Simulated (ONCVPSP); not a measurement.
**americium: what ONCVPSP 4.0.1 does with a changed input**

Command:

```bash
oncvpsp.x < Am.dat > Am.out
```

Input:

```
# ATOM AND REFERENCE CONFIGURATION
# atsym  z   nc   nv     iexc    psfile
  Am 95.00   13    4        4      upf
#
#   n    l    f
    1    0    2.00
    2    0    2.00
    2    1    6.00
    3    0    2.00
    3    1    6.00
    3    2   10.00
    4    0    2.00
    4    1    6.00
    4    2   10.00
    4    3   14.00
    5    0    2.00
    5    1    6.00
    5    2   10.00
    5    3    7.00
    6    0    2.00
    6    1    6.00
    7    0    2.00
#
# PSEUDOPOTENTIAL AND OPTIMIZATION
# lmax
    3
#
#   l,   rc,      ep,       ncon, nbas, qcut
    0    2.60    0.00    4    8    4.00
    1    2.50    0.00    5    9    6.30
    2    2.30    0.22    1    7    5.00
    3    1.85    0.00    4    7   10.70
#
# LOCAL POTENTIAL
# lloc, lpopt,  rc(5),   dvloc0
    4    3    1.40    2.00
#
# VANDERBILT-KLEINMAN-BYLANDER PROJECTORs
# l, nproj, debl
    0    3    1.30
    1    1    1.30
    2    2    1.00
    3    2    0.50
#
# MODEL CORE CHARGE
# icmod, fcfact, rcfact
    3    3.25    1.25
#
# LOG DERIVATIVE ANALYSIS
# epsh1, epsh2, depsh
   -3.00    5.00    0.02
#
# OUTPUT GRID
# rlmax, drl
    6.00    0.01
#
# TEST CONFIGURATIONS
# ncnf
    4
# nvcnf
#   n    l    f
    4
    5    3    7.00
    6    0    2.00
    6    1    6.00
    7    0    1.00
#
    4
    5    3    7.00
    6    0    2.00
    6    1    6.00
    7    0    0.00
#
    4
    5    3    6.00
    6    0    2.00
    6    1    6.00
    7    0    0.00
#
    5
    5    3    7.00
    6    0    2.00
    6    1    6.00
    7    0    1.00
    6    2    1.00
#
```

This is an input that runs to its end, with one change: ncon of l = 2 set to 1. The unchanged file is no sound one. Note: no bound ghost flagged; GHOST(+) flagged for s at 116.1 eV.

Task: How does the run end?

Result: The program refuses the input: "test_data: must have 3 <= ncon <= 5, l= 2".

```
ONCVPSP  (Optimized Norm-Conservinng Vanderbilt PSeudopotential)
scalar-relativistic version 4.0.1

test_data: must have 3 <= ncon <= 5, l=   2
test_data: must have ncon+3 <= nbas <= ncon+5, l=   2
 for nproj=2
ERROR: test_data found   2 ERROR; stopping
```
